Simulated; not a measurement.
All-electron atom: Db CV in 1s1 (the NIST ground configuration).

Method: scalar-relativistic Kohn-Sham, r2SCAN, spin-polarised, spherical densities, finite nucleus; open shells are filled with parallel spins first (spin-orbit coupling, left out, can overturn this in heavy ions); meta-GGA in the generalised Kohn-Sham scheme; Fermi nuclear charge, rms radius 5.96 fm (estimated from 0.836 A^(1/3) + 0.57 fm); computed with a radial shooting solver on a logarithmic mesh with Libxc functionals.

Energy parts (eV):
part                      energy
total                 -181920.34
kinetic                277973.63
electron-nucleus      -459869.17
Hartree                  1210.07
exchange-correlation    -1234.87

Orbitals (lengths in bohr, moments of r in powers of bohr; <r^-3> diverges for s and p1/2; r(90%) holds 90 % of the orbital's charge):
\begin{tabular}{lrrrrrr}
orbital & occ. & eigenvalue (eV) & <r^4> & r(90%) & <r^-3> & <r> \\ \hline
1s up & 1 & -181129.0 & 8.881e-08 & 0.0206 & - & 0.01094 \\
2s up & 0 & -46949.62 & 9.679e-06 & 0.0695 & - & 0.04423 \\
2p up & 0 & -40084.49 & 9.540e-06 & 0.0692 & 100300 & 0.04232 \\
\end{tabular}

The highest occupied level is 1s up at -181129 eV. The electron density at the nucleus is 8.867e+06 e/bohr^3 (large components only). Summed over all electrons, <r^2> = 0.0001718 bohr^2, which gives a Langevin (diamagnetic) susceptibility term of -0.000136 x 10^-6 cm^3/mol.

Run time: the calculation behind this took 0.03 s on one thread of Arm Neoverse V2. The host was shared with other jobs.
